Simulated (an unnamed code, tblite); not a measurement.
Removing and adding an electron: C₂₄H₆₆O₂₀Sn₁₂²⁺ (started as a model of: [(RSn)12O14(OH)6]2+, R = Et). The state is a singlet with charge 2. Geometry: r2SCAN-D4/def2-SVP. The unnamed code, gas phase; energy differences of separate SCF runs; the oxidised species was run as a doublet alone; the reduced species was run as a doublet alone.

```xyz
122

Sn    3.303    0.665    0.851
Sn    1.967    2.148   -1.890
Sn    2.649   -1.172   -1.926
Sn   -1.301    2.614   -1.413
Sn   -0.180   -2.879   -1.485
Sn    0.907    0.147    3.113
Sn    1.300   -2.614    1.412
Sn    0.179    2.879    1.484
Sn   -0.908   -0.147   -3.113
Sn   -3.303   -0.665   -0.852
Sn   -1.968   -2.148    1.889
Sn   -2.649    1.172    1.925
O     1.933    0.398   -0.724
O     2.317   -0.888    1.926
O     1.797    1.696    1.960
O     0.580    3.041   -0.539
O     0.068    1.622   -2.701
O     1.723   -2.564   -0.603
O     0.687   -1.407   -2.731
O    -1.724    2.564    0.603
O    -2.317    0.888   -1.926
O    -0.580   -3.041    0.538
O    -1.798   -1.696   -1.960
O    -0.068   -1.622    2.701
O    -0.688    1.407    2.731
O    -1.934   -0.398    0.723
O     3.569    2.361   -0.456
O     4.189   -0.786   -0.469
O     2.935    0.627   -3.071
O    -3.570   -2.361    0.456
O    -4.188    0.788    0.468
O    -2.937   -0.628    3.071
C     5.003    1.003    2.127
C     6.295    1.299    1.377
C     2.462    3.853   -3.108
C     3.918    3.891   -3.553
C     3.766   -2.514   -3.183
C     4.129   -3.828   -2.501
C    -2.160    4.272   -2.465
C    -2.502    3.897   -3.903
C    -0.218   -4.841   -2.349
C     0.294   -5.891   -1.369
C     1.506    0.390    5.157
C     1.494    1.859    5.564
C     2.159   -4.272    2.465
C     2.500   -3.897    3.903
C     0.218    4.841    2.349
C    -0.291    5.892    1.368
C    -1.507   -0.390   -5.157
C    -1.495   -1.859   -5.564
C    -5.004   -1.004   -2.128
C    -6.296   -1.297   -1.378
C    -2.462   -3.852    3.108
C    -3.920   -3.893    3.549
C    -3.767    2.513    3.183
C    -4.121    3.831    2.506
H     4.008    3.190   -0.222
H     5.058   -1.202   -0.400
H     3.207    0.689   -3.997
H    -4.008   -3.190    0.221
H    -5.062    1.195    0.406
H    -3.205   -0.689    3.998
H     4.707    1.833    2.789
H     5.082    0.097    2.751
H     7.123    1.477    2.082
H     6.599    0.465    0.725
H     6.211    2.192    0.739
H     1.765    3.819   -3.961
H     2.191    4.729   -2.497
H     4.121    4.797   -4.146
H     4.613    3.895   -2.699
H     4.184    3.026   -4.180
H     3.141   -2.670   -4.078
H     4.660   -1.951   -3.499
H     4.714   -4.470   -3.180
H     4.740   -3.670   -1.596
H     3.235   -4.392   -2.192
H    -3.045    4.581   -1.886
H    -1.422    5.087   -2.402
H    -2.937    4.762   -4.430
H    -1.610    3.582   -4.467
H    -3.237    3.079   -3.948
H    -1.258   -5.026   -2.662
H     0.395   -4.781   -3.263
H     0.273   -6.890   -1.834
H     1.333   -5.694   -1.063
H    -0.322   -5.936   -0.458
H     0.816   -0.223    5.759
H     2.507   -0.064    5.238
H     1.806    1.967    6.615
H     2.184    2.459    4.951
H     0.489    2.300    5.472
H     1.421   -5.087    2.402
H     3.045   -4.581    1.886
H     2.935   -4.762    4.430
H     3.235   -3.079    3.949
H     1.607   -3.583    4.467
H    -0.397    4.781    3.262
H     1.257    5.025    2.664
H    -0.271    6.890    1.834
H     0.327    5.936    0.458
H    -1.330    5.696    1.059
H    -2.507    0.065   -5.238
H    -0.816    0.222   -5.759
H    -1.807   -1.967   -6.615
H    -0.490   -2.300   -5.472
H    -2.186   -2.459   -4.952
H    -5.081   -0.100   -2.754
H    -4.708   -1.837   -2.787
H    -7.124   -1.477   -2.083
H    -6.213   -2.187   -0.736
H    -6.601   -0.460   -0.730
H    -2.187   -4.729    2.500
H    -1.768   -3.815    3.963
H    -4.122   -4.798    4.144
H    -4.190   -3.027    4.173
H    -4.612   -3.902    2.692
H    -4.665    1.952    3.492
H    -3.146    2.662    4.083
H    -4.707    4.472    3.185
H    -3.223    4.394    2.206
H    -4.726    3.681    1.597
```

In the def2 sets Sn takes a core potential; there is no spin–orbit coupling. The xTB rows come from tblite. Single mean-field runs in def2-SVP are fitted with def2-universal-jkfit. HOMO above LUMO, or a gap near zero within one spin, warns that the state may not be the lowest or that an electron is smeared out.

Estimate orbital energies and vertical ionisation energies and electron affinities at: GFN1-xTB; GFN2-xTB; PBE-D4/def2-SVP; r2SCANh-D4/def2-SVP; PBE0-D4/def2-SVP.


```
              level  −HOMO (eV)  vertical IE (eV)  −LUMO (eV)  vertical EA (eV)  HOMO–LUMO gap (eV)  IE − EA (eV)                                     remarks
           GFN1-xTB       15.80             16.99       13.07             11.86                2.73          5.13                                           –
           GFN2-xTB       15.01             16.19       12.75             11.53                2.27          4.66                                           –
    PBE-D4/def2-SVP       10.39                 –        7.00              5.79                3.39             –                                           –
r2SCANh-D4/def2-SVP       11.14             12.29        6.58              5.50                4.56          6.79  gap within one spin near zero (+3 doublet)
   PBE0-D4/def2-SVP       11.64             12.60        6.25              5.43                5.39          7.17                                           –
```

Run but left out: PBE-D4/def2-SVP (charge +3 doublet: an occupied level 0.14 eV above an empty one).   Raw xTB energy differences between charge states are shifted by several eV; the methods need an empirical correction for them.

Wall-clock times with 122 atoms in the input: PBE-D4/def2-SVP single point in the unnamed code (2 runs), 13 to 15 s each on one NVIDIA H100 GPU, with 11 threads; PBE0-D4/def2-SVP single point in the unnamed code (3 runs), 23 to 71 s each on one NVIDIA H100 GPU, with 11 threads; r2SCANh-D4/def2-SVP single point in the unnamed code (3 runs), 17 to 57 s each on one NVIDIA H100 GPU, with 11 threads. They ran on 11 threads of AMD EPYC 7R13, plus one NVIDIA H100 GPU. The times give a sense of scale, and aren't a controlled comparison. The hosts were shared with other jobs. The unnamed code was a development build.
